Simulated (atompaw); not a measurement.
## hafnium PAW (atompaw): all-electron and pseudo phase curves

```
Element                 : hafnium (Hf)
Generator               : atompaw 4.2.0.5
Type                    : PAW
Functional              : LDA (PW92)
Relativity              : scalar-relativistic
Frozen core             : [Xe]
Valence charge          : 18
Reference configuration : 4f14 5d2 6s1 6p0 (charge +1)
Partial waves           : 6s (bound); 6s channel at 1.85 Ry; 6p (bound, empty); 6p channel at 1.1 Ry; 5d (bound); 5d channel at 0.5 Ry; 4f (bound); 4f channel at 1.2 Ry
Local potential         : bessel scheme, radius 2.65 bohr
Core correction         : smooth core density matched at 1.90 bohr
Augmentation charge     : besselshape compensation charge, radius 2.75 bohr; PAW radius 3.00 bohr; waves and projectors: bloechl
```

The phase is arctan(r·u′/u) with u = r·R(r), unwrapped; energies in Ry, scanned from -4 to 5 Ry. A pole is an energy at which the radial function vanishes at the test radius. The pseudo phase is shifted by a multiple of π to meet the all-electron one at the reference energy, and phase errors are pseudo minus all-electron; the curves can meet again beyond the range given. Levels narrower than the energy grid can be missing from the lists of poles.

```
channel  radius (bohr)  reference energy (Ry)  poles, all-electron  poles, pseudo  unbroken range about the reference energy with phases within 0.05 rad  phase error 1 Ry above the reference energy (rad)
      s           3.00                  -0.83                 0.82     0.82, 3.97                                                              below 3.2                                             -0.001
      p           3.00                  -0.48          -3.09, 2.13    -1.25, 2.15                                                            -1.2 to 4.0                                             +0.001
      d           3.00                  -0.70          -0.25, 4.46    -0.25, 4.62                                                        the whole range                                             +0.000
      f           3.00                  -1.77          -1.78, 2.57    -1.78, 2.73                                                              below 3.3                                             +0.006
```

Note: ghost state, extra bound levels that the all-electron valence spectrum of the same l lacks: p at -17.4 eV. A true bound ghost makes a file unfit for plane-wave use.

Phases in the f channel:

| E (Ry) | all-electron | pseudo |
| --- | --- | --- |
| -4.00 | 1.408 | 1.409 |
| -3.52 | 1.398 | 1.400 |
| -3.04 | 1.386 | 1.388 |
| -2.56 | 1.370 | 1.372 |
| -2.08 | 1.347 | 1.351 |
| -1.60 | -1.803 | -1.799 |
| -1.12 | -1.846 | -1.841 |
| -0.64 | -1.902 | -1.896 |
| -0.16 | -2.002 | -1.993 |
| 0.32 | -2.233 | -2.219 |
| 0.80 | -3.034 | -3.021 |
| 1.28 | -4.167 | -4.167 |
| 1.76 | -4.514 | -4.507 |
| 2.24 | -4.652 | -4.638 |
| 2.72 | -4.737 | -4.711 |
| 3.20 | -4.808 | -4.763 |
| 3.68 | -4.894 | -4.809 |
| 4.16 | -5.043 | -4.855 |
| 4.64 | -5.520 | -4.910 |

Cost: the atompaw run behind this took 10 s of wall time on one thread (processor not recorded). Command: `atompaw < Hf.input > Hf.log`.
